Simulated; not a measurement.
`C=C[SiH](F)Br` + `O[SiH3]` → `C=C[SiH](F)O[SiH3]` + HBr at 400 K and 1 bar (ligand exchange at the Si–Br bond).

Computed with an electronic-structure code on PBE0-D4/def2-TZVP structures; ΔE is electronic, products minus reactants. CBS: MP2 limit from def2 TZ/QZ plus the TZ coupled-cluster correction, frozen cores. For Br outer-core shells are correlated without core-valence functions, which leaves a few kJ/mol of doubt a bond. Scalar relativity is left out up to krypton. Each species was taken in one conformer, which may not be the lowest.

| species | CCSD(T)/CBS energy (Eh) | H − E (kJ/mol) | S (J/(mol·K)) |
| --- | --- | --- | --- |
| `C=C[SiH](F)Br` | -3040.80170 | 177.2 | 382.9 |
| `O[SiH3]` | -366.69042 | 120.0 | 276.4 |
| `C=C[SiH](F)O[SiH3]` | -833.58428 | 264.1 | 451.2 |
| HBr | -2573.91920 | 27.6 | 207.2 |

H − E and S are ideal-gas, rigid-rotor, harmonic terms from PBE0-D4/def2-TZVP, for one conformer and one mirror image of each species. 1 Eh = 2625.50 kJ/mol, R = 8.31446 J/(mol·K).

Task: By hand: ΔE, ΔH, ΔS and ΔG.

Result: ΔE = (-833.58428) + (-2573.91920) − (-3040.80170) − (-366.69042) = -0.01136 Eh = -29.8 kJ/mol. Δ(H − E) = 264.1 + 27.6 − 177.2 − 120.0 = -5.5, so ΔH = -35.3 kJ/mol. ΔS = 451.2 + 207.2 − 382.9 − 276.4 = -0.9 J/(mol·K). ΔG = -35.3 − 400 × (-0.9)/1000 = -34.9 kJ/mol.

Task: By hand: the equilibrium constant, and the temperature at which ΔG would vanish if ΔH and ΔS stayed fixed.

Result: log₁₀ K = −ΔG/(RT ln 10) = 4.6. ΔG = 0 at ΔH/ΔS = 39222 K, far beyond where these terms or the molecules hold.

The number of gas molecules stays the same, so ΔS is small and ΔH decides. A doubt of 5 kJ/mol in ΔE shifts log₁₀ K by 0.7 here. Other conformers and mirror images would add mixing entropy, several J/(mol·K) or more a flexible species. Modes under 60 cm⁻¹, often nearly free rotors, make the harmonic entropy too high. These are equilibria of isolated gas molecules and say nothing of rates. Largest T1 diagnostic: 0.012 (customary marks: 0.02 for closed shells, 0.045 for open ones).

Wall-clock times of runs on species here (2 to 13 atoms): PBE0-D4/def2-TZVP relaxation (4 runs), 2.5 to 36 s each on 2 threads, plus one NVIDIA H100 GPU for 2 of the runs; PBE0-D4/def2-TZVP vibrational analysis (4 runs), 3.5 to 88 s each on 2 threads, plus one NVIDIA H100 GPU for 2 of the runs. The processor was AMD EPYC 7R13 (where recorded). Some hosts and some GPUs were shared, so the times are rough. The program was a development build.
